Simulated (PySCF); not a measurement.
# Spectroscopy problems

PySCF 2.14.0 with density-fitted response routines calculation with σ from GIAO-PBE0/pcSseg-1 and geometry from GFN2-xTB; no solvent, fast rotation and ring inversion assumed for equivalent nuclei, relativity neglected, a single conformation.

Scale: ¹H, ¹³C against TMS (reference shieldings calculated alike). Splittings of carbon signals by F and P are missing where no couplings were computed. Where no couplings were computed, multiplicities follow the n + 1 count of equivalent neighbours, and m marks all less simple cases (inequivalent or close neighbours, rings, F or P nearby). Shifts are as computed. Against solution values, carbons near 30 ppm lie about +3 ppm off and those near 130 ppm about +5 ppm. Of 1211 compounds with measured shifts, 218 miss one by over three times the rms of a fit or turn the order of signals round; such compounds aren't used in these exercises. OH and NH positions are gas-phase values without hydrogen bonding to other molecules.

Problem. C$_{5}$H$_{9}$F$_{2}$N. ¹H NMR (500 MHz, computed): δ 6.47 (m, 1H), 5.54 (m, 2H), 2.64 (s, 6H). ¹³C{¹H} NMR (computed): δ 142.9 (CH), 139.2 (C), 79.6 (CH2), 41.7 (CH3). Identify the compound.

Solution. SMILES N(C)(C)/C(=C/F)CF. The formula gives 1 degree of unsaturation (no ring in the answer). 4 carbon signals for 5 carbons: some carbons are equivalent by symmetry or fast rotation. Carbon types of the structure: 1 × C, 1 × CH, 1 × CH2, 2 × CH3, which accounts for all hydrogens. δC 142.9: β carbon of an enol-ether or enamine type C=C. δC 139.2: alkene carbon bearing nitrogen; an sp2 carbon further deshielded by the attached heteroatom. δC 79.6: allylic sp3 CH2 bonded to F; deshielded by the electronegative neighbour. δH 6.47: hydrogen on a β carbon of an enol-ether or enamine type C=C; a vinylic proton, deshielded by the sp2 carbon and the C=C anisotropy.

This is the structure that produced the data.

Problem. C$_{6}$H$_{7}$N$_{3}$O. ¹H NMR (400 MHz, computed): δ 10.76 (br s, 1H), 8.19 (m, 1H), 6.96 (m, 1H), 5.99 (m, 1H), 2.76 (s, 3H). ¹³C{¹H} NMR (computed): δ 198.8 (C), 152.7 (C), 145.3 (C), 133.4 (CH), 129.4 (CH2), 31.4 (CH3). Identify the compound.

Solution. `C=Cc1n[nH]nc1C(C)=O`. The formula gives 5 degrees of unsaturation (1 ring in the answer). 6 carbon signals for 6 carbons: no two carbons are equivalent. Carbon types of the structure: 3 × C, 1 × CH, 1 × CH2, 1 × CH3, leaving 1 H on heteroatoms. δC 198.8: ketone carbonyl carbon; low-lying n→π* states of the double bond to the heteroatom give a large paramagnetic term (-256 ppm). δC 133.4: alkene CH; an sp2 carbon of a C=C bond. δC 129.4: terminal =CH2 carbon; as expected for a trigonal carbon in a double bond. δH 10.76: hydrogen on a pyrrole-type ring nitrogen; exchangeable; this is the value without hydrogen bonding to other molecules.

The shifts were computed for this structure.

Cost: of two timed runs behind this (PBE0/pcSseg-1 NMR shielding; inputs of 17 atoms), the shorter needed 32 s of wall time and the longer 40 s, on one thread of Arm Neoverse N1 or Arm Neoverse V1. The hosts were shared, so the times are rough.
